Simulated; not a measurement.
Values are calculated unless marked as measured or tabulated.
Pu II, configuration [Rn] 5f6 7s1.

Code: a radial shooting solver on a logarithmic mesh with Libxc functionals. Model: Dirac Kohn-Sham, BP86, spin-unpolarised, spherical densities, point nucleus; open shells are shared between the two j in proportion to 2j + 1.

Energy parts (hartree):
| part | energy |
|---|---|
| total | -29694.7127 |
| kinetic | 36904.3020 |
| electron-nucleus | -77120.4540 |
| Hartree | 11022.7484 |
| exchange-correlation | -501.3093 |

Orbitals (lengths in bohr, moments of r in powers of bohr; r(90%) holds 90 % of the orbital's charge):
\begin{tabular}{lrrrrrrr}
orbital & occ. & eigenvalue (hartree) & <r> & <r^4> & r(90%) & <1/r> & small-component weight \\ \hline
1s1/2 & 2 & -4487.886 & 0.01320 & 1.739e-07 & 0.0245 & 128.1 & 1.34e-01 \\
2s1/2 & 2 & -845.1046 & 0.05462 & 0.00002335 & 0.0866 & 32.51 & 3.18e-02 \\
2p1/2 & 2 & -815.2246 & 0.04411 & 0.00001329 & 0.0749 & 32.37 & 3.19e-02 \\
2p3/2 & 4 & -658.4352 & 0.05463 & 0.00002605 & 0.0888 & 23.37 & 2.67e-02 \\
3s1/2 & 2 & -214.9149 & 0.1424 & 0.0008302 & 0.210 & 11.79 & 1.09e-02 \\
3p1/2 & 2 & -201.3788 & 0.1336 & 0.0007022 & 0.202 & 11.67 & 1.09e-02 \\
3p3/2 & 4 & -165.0448 & 0.1525 & 0.001146 & 0.228 & 9.288 & 9.36e-03 \\
3d3/2 & 4 & -143.8895 & 0.1313 & 0.0007212 & 0.204 & 9.191 & 9.26e-03 \\
3d5/2 & 6 & -136.6145 & 0.1369 & 0.0008286 & 0.211 & 8.722 & 8.88e-03 \\
4s1/2 & 2 & -55.56684 & 0.3089 & 0.01667 & 0.442 & 5.052 & 4.00e-03 \\
4p1/2 & 2 & -49.43802 & 0.3069 & 0.01690 & 0.445 & 4.934 & 3.90e-03 \\
4p3/2 & 4 & -39.86305 & 0.3440 & 0.02630 & 0.497 & 4.116 & 3.31e-03 \\
4d3/2 & 4 & -30.19006 & 0.3398 & 0.02726 & 0.503 & 3.938 & 3.10e-03 \\
4d5/2 & 6 & -28.44307 & 0.3508 & 0.03075 & 0.518 & 3.773 & 2.96e-03 \\
4f5/2 & 6 & -15.72046 & 0.3379 & 0.03159 & 0.523 & 3.515 & 2.62e-03 \\
4f7/2 & 8 & -15.25670 & 0.3433 & 0.03348 & 0.530 & 3.453 & 2.56e-03 \\
5s1/2 & 2 & -12.56959 & 0.6396 & 0.2933 & 0.903 & 2.255 & 1.31e-03 \\
5p1/2 & 2 & -10.15499 & 0.6640 & 0.3497 & 0.945 & 2.141 & 1.22e-03 \\
5p3/2 & 4 & -7.82979 & 0.7436 & 0.5505 & 1.06 & 1.835 & 1.01e-03 \\
5d3/2 & 4 & -4.31171 & 0.8282 & 0.9185 & 1.21 & 1.612 & 8.08e-04 \\
5d5/2 & 6 & -3.96650 & 0.8564 & 1.053 & 1.25 & 1.549 & 7.63e-04 \\
5f5/2 & 2.57143 & -0.32052 & 1.390 & 15.26 & 2.30 & 0.9827 & 3.36e-04 \\
5f7/2 & 3.42857 & -0.28304 & 1.448 & 19.24 & 2.41 & 0.9490 & 3.17e-04 \\
6s1/2 & 2 & -2.02513 & 1.419 & 7.332 & 2.02 & 0.9413 & 3.14e-04 \\
6p1/2 & 2 & -1.33191 & 1.593 & 12.26 & 2.30 & 0.8286 & 2.47e-04 \\
6p3/2 & 4 & -0.96860 & 1.850 & 22.75 & 2.69 & 0.6966 & 1.82e-04 \\
6d3/2 & 0 & -0.26928 & 2.977 & 193.6 & 4.62 & 0.4294 & 6.65e-05 \\
6d5/2 & 0 & -0.24945 & 3.144 & 239.5 & 4.88 & 0.4050 & 5.88e-05 \\
7s1/2 & 1 & -0.33572 & 3.747 & 364.2 & 5.40 & 0.3342 & 4.30e-05 \\
7p1/2 & 0 & -0.21688 & 4.599 & 847.5 & 6.66 & 0.2698 & 2.80e-05 \\
7p3/2 & 0 & -0.18156 & 5.219 & 1394 & 7.54 & 0.2375 & 2.27e-05 \\
\end{tabular}

The highest occupied level is 5f7/2 at -7.702 eV. For comparison, the ionisation energy in NIST's Atomic Spectra Database is 11.5 eV (semi-empirical). In exact Kohn-Sham theory the highest level is minus the ionisation energy, but local and semilocal functionals leave it too shallow, through self-interaction and a potential that decays too fast; potentials with the right tail come closer.

Beside tabulated values, note that spin-unpolarised runs miss the spin-polarisation part of the exchange energy of open shells.

Run time: the calculation behind this needed 0.25 s of wall time on one thread of Arm Neoverse V2. The host was shared with other jobs.
